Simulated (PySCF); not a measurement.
The PySCF input, for the radical [NH]C(N)=S with its atoms displaced from a relaxed geometry (the N1–H5 bond is strongly compressed):
```python
from pyscf import gto, scf, dft

mol = gto.M(
    atom='''
N     1.187015   -1.063564    0.777066
C    -0.058210   -0.184859    0.224531
N    -1.351180   -0.805128    0.405176
S     0.309301    1.014528   -0.932065
H     1.766914   -0.664407    0.771443
H    -1.546169   -1.646418    0.944468
H    -1.913602   -0.212834   -0.159931
''',
    basis='6-31g',
    charge=0,
    spin=1,
    verbose=3,
)

mf = dft.UKS(mol)
mf.xc = 'pbe0'
mf.kernel()
g = mf.nuc_grad_method()
grad = g.kernel()
```

### Question
Estimate the Mulliken (on the basis functions themselves) charges in atom order that PBE0/6-31G, gradient (PySCF) returns for this input.

### Answer
N1 -0.26, C2 -0.05, N3 -0.70, S4 0.04, H5 0.21, H6 0.40, H7 0.37

### Question
Predict the number of basis functions from PBE0/6-31G, gradient.

### Answer
46

These values belong to the state on which the SCF converged, which isn't shown to be the lowest.
